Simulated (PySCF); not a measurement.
One of the candidates below gave these computed data.

All candidates are C3H12O2Si3.

- 13C NMR: chemical shifts (computed TMS as zero) by class: 1.3 (2 C), -2.0 (1 C) ppm [GIAO CAM-B3LYP/pcSseg-1]
- UV, strongest line: among the 10 lowest singlet transitions: S5 at 7.47 eV (166 nm, f = 0.025) [TDDFT B3LYP/def2-SVPD]
- UV, first state: lowest singlet excitation: 6.70 eV (185 nm, f = 0.001) [TDDFT B3LYP/def2-SVPD]
- Triplet: lowest triplet excitation (Tamm–Dancoff): 6.55 eV [TDA B3LYP/def2-SVPD]
- NMR, other nuclei: isotropic shieldings of nuclei other than C and H, by class: 297 (2 O), 372 (1 Si), 388 (2 Si) ppm [GIAO CAM-B3LYP/pcSseg-1]
- 1H NMR: chemical shifts (computed TMS as zero) by class: 4.99 (6 H), 4.76 (1 H), 0.59 (2 H), 0.38 (2 H), -0.46 (1 H) ppm [GIAO CAM-B3LYP/pcSseg-1]
- Rotational structure: rotational constants A, B, C: 1.314, 0.907, 0.652 GHz [PBE0-D3(BJ)/def2-SVP]
- Valence photoelectron: vertical ionisation energy: 9.62 eV [ΔSCF B3LYP/def2-SVPD]
- Dipole: 0.98 D [B3LYP/def2-SVPD]
- Polarisability: 115.6 au [B3LYP/def2-SVPD]

The electronic properties come from PySCF, for the isolated species, density fitting. Levels stand in brackets. The structure is a single PBE0-D3(BJ)/def2-SVP conformer in the gas phase; no vibrational or solvent corrections. NMR values are class means; diastereotopic atoms form classes of their own.

Question: Which candidate is it?
A. `C=CC[SiH](O[SiH3])O[SiH3]`
B. `C=C(C)[SiH](O[SiH3])O[SiH3]`
C. `[SiH3]O[SiH2]O[SiH2]C1CC1`
D. `[SiH3]O[SiH](O[SiH3])C1CC1`

Answer: D. It is `[SiH3]O[SiH](O[SiH3])C1CC1`. Numbering: `[SiH3:1][O:2][SiH:3]([O:4][SiH3:5])[CH:6]1[CH2:7][CH2:8]1`. Its formula, C3H12O2Si3, gives 1 degree of unsaturation: 1 ring and 0 π bonds in the structure found. 3 carbons fall into 2 classes; from least to most shielded: three-membered-ring carbon [C7/C8] (1.3 ppm, 2 C), ring sp3 carbon bound to silicon [C6] (-2.0 ppm). Hydrogen classes from least to most shielded: 6 H on 2 oxygen-bound silicons, Si1/Si5 (4.99 ppm), 1 H on an oxygen-bound silicon, Si3 (4.76 ppm), 2 H on 2 three-membered-ring carbons, C7/C8 (0.59 ppm), 2 H on 2 three-membered-ring carbons, C7/C8 (0.38 ppm), 1 H on an sp3 carbon bound to silicon, C6 (-0.46 ppm). The other shieldings belong to: 297 ppm, siloxane oxygen [O2/O4]; 372 ppm, oxygen-bound silicon [Si3]; 388 ppm, oxygen-bound silicon [Si1/Si5]. The first electron is taken from the HOMO, whose largest Löwdin shares are 0.19 on the sp3 carbon bound to silicon, 0.14 on an oxygen-bound silicon, 0.12 on a siloxane oxygen and 0.11 on a three-membered-ring carbon. The optimised geometry has point group C1 and is an asymmetric top.

The others, at the same levels:
- `C=C(C)[SiH](O[SiH3])O[SiH3]` fails: it has 3 carbon classes against 2; its computed 13C shifts are 155.4 (1 C), 138.5 (1 C), 21.8 (1 C) ppm, 1H shifts are 5.87 (1 H), 5.76 (1 H), 5.04 (6 H), 4.72 (1 H), 1.87 (3 H) ppm and lowest singlet excitation is 6.15 eV (201 nm, f = 0.004) (against 6.70 eV).
- `C=CC[SiH](O[SiH3])O[SiH3]` fails: it has 3 carbon classes against 2; its computed 13C shifts are 145.0 (1 C), 127.1 (1 C), 29.5 (1 C) ppm, 1H shifts are 6.13 (1 H), 5.44 (1 H), 5.40 (1 H), 4.97 (6 H), 4.65 (1 H), 1.53 (2 H) ppm and lowest singlet excitation is 5.99 eV (207 nm, f = 0.042) (against 6.70 eV).
- `[SiH3]O[SiH2]O[SiH2]C1CC1` fails: its computed 1H shifts are 5.00 (3 H), 4.85 (2 H), 4.60 (2 H), 0.75 (2 H), 0.42 (2 H), -0.10 (1 H) ppm, lowest singlet excitation is 6.97 eV (178 nm, f = 0.002) (against 6.70 eV) and vertical ionisation energy is 9.78 eV (against 9.62 eV).

Each candidate is one conformer, not necessarily the lowest. The conformers computed, where there is a choice (atom-mapped SMILES and torsion angles):
- `[SiH3:1][O:2][SiH:3]([O:4][SiH3:5])[CH:6]1[CH2:7][CH2:8]1`: Si1–O2–Si3–O4 11°, O2–Si3–O4–Si5 -34°, O2–Si3–C6–C7 83°
- `[CH2:1]=[C:2]([CH3:3])[SiH:4]([O:5][SiH3:6])[O:7][SiH3:8]`: C1–C2–Si4–O5 -9°, C2–Si4–O5–Si6 -93°, C2–Si4–O7–Si8 130°
- `[CH2:1]=[CH:2][CH2:3][SiH:4]([O:5][SiH3:6])[O:7][SiH3:8]`: C1–C2–C3–Si4 -104°, C2–C3–Si4–O5 -59°, C3–Si4–O5–Si6 101°, C3–Si4–O7–Si8 -56°
- `[SiH3:1][O:2][SiH2:3][O:4][SiH2:5][CH:6]1[CH2:7][CH2:8]1`: Si1–O2–Si3–O4 -6°, O2–Si3–O4–Si5 54°, Si3–O4–Si5–C6 -31°, O4–Si5–C6–C7 -87°

Wall-clock times with 20 atoms in the input: CAM-B3LYP/pcSseg-1 NMR shielding (4 runs), 53 s to 1.8 min each; TDDFT B3LYP/def2-SVPD (4 runs), 2.4 to 16 min each; PBE0-D3(BJ)/def2-SVP geometry optimisation, 14 min. They ran on one thread of Arm Neoverse N1 or Intel Xeon Platinum 8488C. The times give a sense of scale, and aren't a controlled comparison. The hosts were shared with other jobs, which can slow a run.
